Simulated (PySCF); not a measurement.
Static response to an electric field

C3H8N2Si.
Structure used (GFN2-xTB), in Å, numbered top down from 1:
```xyz
14
C3H8N2Si angstrom
Si     1.8524   -0.1401   -0.3427
C      0.2191    0.3329    0.5345
C     -0.5372    1.3290   -0.2982
N     -1.5861    0.8600   -0.8369
N     -1.7162   -0.4607   -0.5254
C     -0.8044   -0.8146    0.5699
H      2.5147   -1.1662    0.4667
H      1.5402   -0.6595   -1.6712
H      2.6867    1.0590   -0.4293
H      0.4295    0.7297    1.5299
H     -0.2159    2.3354   -0.4858
H     -2.6810   -0.7496   -0.4386
H     -1.3319   -0.8589    1.5342
H     -0.3707   -1.7969    0.3707
```

Level: CAM-B3LYP/def2-SVPD (PySCF), static field, nuclei fixed, core orbitals frozen in the response. The polarisability tensor in these axes (au):

```
x   86.61  4.08  2.64
y    4.08 73.18 -2.32
z    2.64 -2.32 64.64
```

Question: Give the principal values, the mean and the anisotropy Δα = √{½[(α1 − α2)² + (α2 − α3)² + (α1 − α3)²]}.

Answer: Principal values 63.48, 73.04 and 87.91 au; mean 74.81 au = 11.09 Å³ = 12.33 × 10⁻⁴⁰ C²·m²/J; Δα = 21.32 au (29 % of the mean).

Question: What is the dipole moment, and where does it point?

Answer: (0.65, -0.77, 2.15) D, 2.37 D in size, pointing from the negative to the positive side. Measured along this direction, the outermost atoms are N4 at the negative end and H7 at the positive end.

Question: Rayleigh depolarisation ratio (linearly polarised light, static tensor)?

Answer: ρ = 3Δα²/(45ᾱ² + 4Δα²) = 1364.2/(251835 + 1819.0) = 0.00538.

Question: Orientational against electronic polarisability at 500 K (dilute gas, rigid molecules)?

Answer: In Gaussian units μ²/3kT = 27.21 Å³ against 11.09 Å³, a ratio of 2.45; the Debye molar polarisation (4π/3)N_A(α + μ²/3kT) is 96.6 cm³/mol, leaving out the vibrational part.

Question: Find the Langevin capture rate constant for NH4+ (18.034 u) meeting this molecule (100.046 u), k = 2.342 × 10⁻⁹ cm³/s × √(α in Å³ / reduced mass in u).

Answer: The reduced mass is 15.28 u, so k = 1.99 × 10⁻⁹ cm³/s. The formula leaves out the permanent dipole, which adds to the capture rate.

Question: Refractivity n − 1 of an ideal gas of it at 400 K and 1 atm, from the electronic α?

Answer: N = p/kT = 1.8347 × 10¹⁹ cm⁻³, so n − 1 = 2π × N × 11.09 × 10⁻²⁴ cm³ = 1278 × 10⁻⁶ at long wavelengths.

Question: Give the eigenvalues of the traceless quadrupole moment Θ = ½Σq(3rr − r²1), origin at the centre of nuclear charge.

Answer: -8.14, 0.06, 8.08 D·Å. The values depend on the origin, since the dipole doesn't vanish. The electronic extent ⟨r²⟩ about the same centre is 718 bohr², a root-mean-square distance of 1.93 Å for the 54 electrons.

The structure is a single GFN2-xTB conformer in the gas phase; no vibrational or solvent corrections.

Time and hardware: the TDDFT CAM-B3LYP/def2-SVPD run behind this (14 atoms in its input) took 26 s on one thread of Arm Neoverse V1, with a peak memory of 0.83 GiB. The host was shared with other jobs, which can slow a run.
